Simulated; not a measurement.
Results of a calculation; reference values are marked as such.
How relativity changes the ionisation of neutral fermium ([Rn] 5f12 7s2) to Fm+ ([Rn] 5f12 7s1). Spin-unpolarised spherical Kohn-Sham, PBE, point nucleus unless stated (finite: rms radius 5.8852 fm), a radial shooting solver on a logarithmic mesh with Libxc functionals. A level marked "c x" has the speed of light scaled by that factor and shares open shells by 2j + 1; other Dirac levels either fill j = l - 1/2 first or share by 2j + 1.

level	E(Fm) (hartree)	E(Fm+) (hartree)	IE (eV)	HOMO	<r> HOMO (bohr)
non-rel.	-31287.6785	-31287.4742	5.560	7s	4.623
scalar-rel.	-34733.6514	-34733.4039	6.735	7s	3.850
scalar-rel., finite nucleus	-34692.7354	-34692.4885	6.719	7s	3.858
Dirac, 2j+1 shares	-34923.1909	-34922.9424	6.760	5f7/2	1.154
Dirac, low j first	-34923.2523	-34923.0041	6.756	5f7/2	1.157
Dirac, 2j+1 shares, finite nucleus	-34881.1562	-34880.9084	6.743	5f7/2	1.154
Dirac, c x 2	-31994.1999	-31993.9889	5.741	7s1/2	4.474
Dirac, c x 100	-31287.9437	-31287.7393	5.561	7s1/2	4.623

NIST Atomic Spectra Database: 6.5 eV (semi-empirical). The relativistic part of the total energy of Fm is -3593 hartree (Dirac, 2j+1 shares, finite nucleus), 11 % of the non-relativistic value. Spin polarisation and multiplet splitting of open shells are left out at every level.

Beside tabulated values, note that relativity, absent from the non-relativistic runs, is large for the heavy elements, and spin-unpolarised runs miss the spin-polarisation part of the exchange energy of open shells, and scalar-relativistic runs lack spin-orbit coupling.

Cost: 16 timed runs behind this needed 0.14 to 0.24 s of wall time each (median 0.21 s), on one thread of Arm Neoverse V2. The hosts were shared with other jobs, which can slow a run.
